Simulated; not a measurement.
Single points on ZrCp2MeH (C₁₁H₁₄Zr).

```yaml
crystal:
  periodic: [false, false, false]
  atoms:
    - {symbol: Zr, position_ang: [0.320429, -0.091892, 0.012463]}
    - {symbol: C, position_ang: [0.511396, 0.239576, 2.514424]}
    - {symbol: C, position_ang: [0.148144, -1.121226, 2.318321]}
    - {symbol: C, position_ang: [-1.150130, -1.142817, 1.743676]}
    - {symbol: C, position_ang: [-1.593931, 0.205494, 1.599627]}
    - {symbol: C, position_ang: [-0.566920, 1.057401, 2.085088]}
    - {symbol: H, position_ang: [1.463085, 0.595769, 2.912791]}
    - {symbol: H, position_ang: [0.756769, -1.990424, 2.563929]}
    - {symbol: H, position_ang: [-1.715823, -2.036172, 1.474038]}
    - {symbol: H, position_ang: [-2.563596, 0.524717, 1.214544]}
    - {symbol: H, position_ang: [-0.591483, 2.147459, 2.103223]}
    - {symbol: C, position_ang: [0.662119, -0.193713, -2.494572]}
    - {symbol: C, position_ang: [-0.361882, 0.763024, -2.273835]}
    - {symbol: C, position_ang: [-1.477507, 0.086488, -1.713287]}
    - {symbol: C, position_ang: [-1.145946, -1.298226, -1.614221]}
    - {symbol: C, position_ang: [0.173755, -1.471768, -2.105645]}
    - {symbol: H, position_ang: [1.660311, 0.015674, -2.883761]}
    - {symbol: H, position_ang: [-0.295466, 1.832471, -2.473510]}
    - {symbol: H, position_ang: [-2.433249, 0.539278, -1.445574]}
    - {symbol: H, position_ang: [-1.799765, -2.087302, -1.240098]}
    - {symbol: H, position_ang: [0.718756, -2.412583, -2.169243]}
    - {symbol: C, position_ang: [1.654858, 1.701447, -0.067315]}
    - {symbol: H, position_ang: [1.822973, 2.259551, -1.000588]}
    - {symbol: H, position_ang: [2.509422, 0.973262, 0.019772]}
    - {symbol: H, position_ang: [1.749111, 2.389684, 0.785565]}
    - {symbol: H, position_ang: [1.544572, -1.485190, 0.134190]}
basis:
  gaussian: {orbitals: def2-TZVP, initial_orbitals: start.molden}
hamiltonian: {xc: pbe, dispersion: d4}
scf: {omitted_lower_state_checks: [starts]}
output: {forces: true, orbitals: {seedname: orbitals}}
```

The file start.molden holds the orbitals of an earlier run on this structure, at another level or in another basis.

```sh
$ dft run in.yaml --threads 4 --pin off --events-out ev --progress --plain --max-ram 6963MiB
```

Output, abridged:

```
Functional definition: PBE
  name "PBE"
  cite "Perdew, Burke & Ernzerhof, Phys. Rev. Lett. 77, 3865 (1996) doi:10.1103/PhysRevLett.77.3865"
  parent pbe
  parameter kappa = 0.804
  parameter beta = 0.06672455060314922
  exchange = pbe_x(kappa = kappa, mu = beta*pi^2/3)
  correlation = pbe_c(beta = beta)
these checks for a lower state are left out or cut short: starts
2917 factors; their error is unknown
mean field evaluation 1: about -12905.9346 eV, gradient 1.3e1 eV
mean field evaluation 2: about -12906.1624 eV, gradient 2.4e-1 eV
mean field evaluation 4: about -12906.0518 eV, gradient 1.6e-3 eV
mean field -12906.05178473 eV, -474.2886550527 hartree, gradient 2.0e-5 eV, S^2 0.000000; 0 other end points of the search recorded, 0 dependent functions left out
the calculation of the forces begins
reference -12906.05185837 eV, -474.2886577588 hartree; 46, 46 occupied and 419, 419 virtual orbitals, 2917 factors
Total energy: -12906.87363431 eV, -474.3188574676 hartree
Atom 0 at     0.320429    -0.091892     0.012463 Å, force    -0.032618    -0.009150     0.005979 eV/Å
Atom 1 at     0.511396     0.239576     2.514424 Å, force     0.073231     0.042226     0.091276 eV/Å
Atom 2 at     0.148144    -1.121226     2.318321 Å, force     0.074307    -0.081381     0.035782 eV/Å
Atom 3 at    -1.150130    -1.142817     1.743676 Å, force    -0.101356    -0.087677    -0.012330 eV/Å
Atom 4 at    -1.593931     0.205494     1.599627 Å, force    -0.102203     0.018872    -0.023103 eV/Å
Atom 5 at    -0.566920     1.057401     2.085088 Å, force     0.008854     0.107848     0.026828 eV/Å
Atom 6 at     1.463085     0.595769     2.912791 Å, force    -0.118511    -0.048653    -0.063028 eV/Å
Atom 7 at     0.756769    -1.990424     2.563929 Å, force    -0.075827     0.115293    -0.042873 eV/Å
Atom 8 at    -1.715823    -2.036172     1.474038 Å, force     0.079822     0.121501     0.025707 eV/Å
Atom 9 at    -2.563596     0.524717     1.214544 Å, force     0.134896    -0.044785     0.039855 eV/Å
Atom 10 at    -0.591483     2.147459     2.103223 Å, force     0.004998    -0.144137    -0.008238 eV/Å
Atom 11 at     0.662119    -0.193713    -2.494572 Å, force     0.092686     0.017836    -0.118578 eV/Å
Atom 12 at    -0.361882     0.763024    -2.273835 Å, force     0.018926     0.114003    -0.016676 eV/Å
Atom 13 at    -1.477507     0.086488    -1.713287 Å, force    -0.115672     0.037968     0.004517 eV/Å
Atom 14 at    -1.145946    -1.298226    -1.614221 Å, force    -0.102439    -0.094581     0.010579 eV/Å
Atom 15 at     0.173755    -1.471768    -2.105645 Å, force     0.073576    -0.096233    -0.002206 eV/Å
Atom 16 at     1.660311     0.015674    -2.883761 Å, force    -0.129451    -0.024430     0.057306 eV/Å
Atom 17 at    -0.295466     1.832471    -2.473510 Å, force    -0.002935    -0.132125     0.034574 eV/Å
Atom 18 at    -2.433249     0.539278    -1.445574 Å, force     0.127067    -0.059584    -0.024703 eV/Å
Atom 19 at    -1.799765    -2.087302    -1.240098 Å, force     0.086591     0.099448    -0.037885 eV/Å
Atom 20 at     0.718756    -2.412583    -2.169243 Å, force    -0.065145     0.122269     0.020823 eV/Å
Atom 21 at     1.654858     1.701447    -0.067315 Å, force     0.077447     0.170933    -0.026545 eV/Å
Atom 22 at     1.822973     2.259551    -1.000588 Å, force    -0.027608    -0.034125     0.070230 eV/Å
Atom 23 at     2.509422     0.973262     0.019772 Å, force     0.016924    -0.016737     0.006233 eV/Å
Atom 24 at     1.749111     2.389684     0.785565 Å, force    -0.015801    -0.036249    -0.060436 eV/Å
Atom 25 at     1.544572    -1.485190     0.134190 Å, force     0.020241    -0.058349     0.006912 eV/Å
Dipole moment:    -0.331611     0.041987    -0.011473 e Å
Checks for a lower state left out: starts
```

Hardware: 4 threads of Arm Neoverse V2 on a shared host. Wall time 16 s, peak host memory 1.3 GiB.

The first input with `hamiltonian: {xc: pbe0, dispersion: d4}`, `output: {orbitals: {seedname: orbitals}}` (abridged; 28 s):

```
Functional definition: PBE0
mean field -12906.94875476 eV, -474.3216180935 hartree, gradient 1.8e-5 eV, S^2 0.000000
Total energy: -12907.66009369 eV, -474.3477593169 hartree
Checks for a lower state left out: starts
```

First input, but with `hamiltonian: {xc: r2scan, dispersion: d4}`, `output: {orbitals: {seedname: orbitals}}` (abridged; 26 s):

```
Functional definition: r2SCAN
mean field -12915.25749480 eV, -474.6269586579 hartree, gradient 2.2e-5 eV, S^2 0.000000
Total energy: -12915.49126011 eV, -474.6355493748 hartree
Checks for a lower state left out: starts
```

As the first input, with `hamiltonian: {xc: {name: revPBE}, dispersion: d4}`, `output: {orbitals: {seedname: orbitals}}` (abridged; 13 s):

```
Functional definition: revPBE
mean field -12918.85985932 eV, -474.7593431125 hartree, gradient 2.6e-5 eV, S^2 0.000000
Total energy: -12921.15719927 eV, -474.8437687982 hartree
Checks for a lower state left out: starts
```

The first input with `gaussian: {orbitals: def2-SVP, initial_orbitals: start.molden}`, `output: {orbitals: {seedname: orbitals}}` (abridged; 6.5 s):

```
Functional definition: PBE
mean field -12893.40700112 eV, -473.8239678261 hartree, gradient 2.2e-5 eV, S^2 0.000000
Total energy: -12894.22886217 eV, -473.8541706627 hartree
Checks for a lower state left out: starts
```

Geometry: r2SCAN-D4/def2-SVP.

In the def2 sets Zr takes a core potential; there is no spin–orbit coupling.
